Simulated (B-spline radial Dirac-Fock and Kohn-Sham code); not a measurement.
**Bk: N4-O23O23 lines in intermediate coupling**

System: the free berkelium atom in the configuration [Rn] 5f9 7s2.

The computed values come from a radial atomic solver: Dirac-Fock energy differences between relaxed states, corrected for Breit and QED terms. The two-hole levels come from diagonalising the Coulomb interaction among the jj configurations; intensities are independent-particle Coulomb rates. Kinetic energies are from the vacuum level. Correlation and solid-state effects are left out. Open outer shells are spectators and are not coupled to the holes.

```csv
kinetic energy (eV),J,leading jj holes (weight),leading LS term (weight),intensity (%)
278.6,0,O2O2 (1.00),³P0 (0.63),16.9
357.9,2,O2O3 (1.00),¹D2 (0.69),62.7
360.9,1,O2O3 (1.00),³P1 (1.00),1.3
431.9,0,O3O3 (1.00),¹S0 (0.63),1.2
437.7,2,O3O3 (1.00),³P2 (0.69),17.9
```

The strongest line, by its leading LS label ¹D2, lies at 357.9 eV. The mean weight of the leading component is 1.00 in jj and 0.73 in LS coupling, so jj labels describe these levels better.
